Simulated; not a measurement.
Results at the PBE0-D4/def2-TZVP geometry: LUMO energy (PBE0/def2-TZVPP) -0.44 eV; size of the dipole moment (ωB97M-V/def2-TZVPP) 1.32 D; HOMO energy (ωB97M-V/def2-TZVPP) -9.82 eV.

Problem. Which molecule gave them?
A. `C/C(Cl)=C/CF`
B. `[BH2][Ga]([BH2])[F]`
C. `[SiH3]C1[SiH2]N[SiH2]1`
D. `NC(F)([SiH3])[SiH3]`

Solution. C. The others give `[BH2][Ga]([BH2])[F]`: -2.89, 2.65, -9.43; `NC(F)([SiH3])[SiH3]`: 0.18, 1.27, -10.28; `C/C(Cl)=C/CF`: -0.29, 2.05, -9.60.

Wall-clock times of runs on species here: PBE0-D4/def2-TZVP vibrational analysis (2 runs), 2.8 to 5.8 min each. They ran on 2 to 4 threads of Intel Xeon Platinum 8259CL or Intel Xeon at 2.7 GHz. Shared hosts; development build.
